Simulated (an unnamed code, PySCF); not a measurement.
Stretching the Pb1–H2 bond in CH4OPb (SMILES C[O][PbH]) (multiplicity 1 held, fragments rigid). Energies count from the point at 1.878 Å.
Geometry at that point (charge 0, multiplicity 1):
| atom | x (Å) | y (Å) | z (Å) |
|---|---|---|---|
| Pb | -0.1809 | -0.2465 | 0.3404 |
| H | -1.2280 | -0.7418 | -1.1382 |
| O | 1.0053 | 1.0693 | -0.7791 |
| C | 0.8971 | 1.3487 | -2.1557 |
| H | 0.7105 | 2.4184 | -2.3063 |
| H | 1.8370 | 1.1000 | -2.6624 |
| H | 0.0880 | 0.7879 | -2.6394 |

R- and RO- levels are restricted; in cc, def2 and unpolarised 6-31G sets they are followed outwards from rest. U- levels take the lowest unrestricted solution at each point, which mixes spins at long bonds. Curves can end on different states.

Cores are frozen in the correlated methods. Filled d and f shells under p-block atoms count as core. Rows in LANL2DZ carry no dispersion term and start afresh at each structure. LANL2DZ brings its own core potentials from Na on.

The values were computed with the unnamed code (Gaussian orbitals); PySCF for LANL2DZ rows. Values without a source in brackets are computed. In def2 rows elements past Kr take small-core potentials, without spin–orbit coupling.

Q: One of these levels gives 68.56 kcal/mol for the energy at R = 6.011 Å. Name it.
A) R-PBE/def2-TZVPP
B) U-HF/LANL2DZ
C) U-B3LYP/def2-TZVPP
D) R-CCSD/def2-TZVPP

A: D, R-CCSD/def2-TZVPP. The others give 41.24 (U-HF/LANL2DZ), 81.12 (R-PBE/def2-TZVPP), 62.62 (U-B3LYP/def2-TZVPP). With the bond this far broken, CCSD on a closed-shell reference ends too high, which is a failure of the method: 68.56 kcal/mol is not the bond's true energy.

Doubts at one or more of the structures used: a spin-contaminated determinant (U-HF/LANL2DZ, U-B3LYP/def2-TZVPP); a restricted determinant that unrestricted orbitals would lower (R-PBE/def2-TZVPP, R-CCSD/def2-TZVPP); other coupled-cluster roots lie near (R-CCSD/def2-TZVPP); T1 above 0.05 (R-CCSD/def2-TZVPP).

The unnamed code is a quantum-chemistry and plane-wave program.
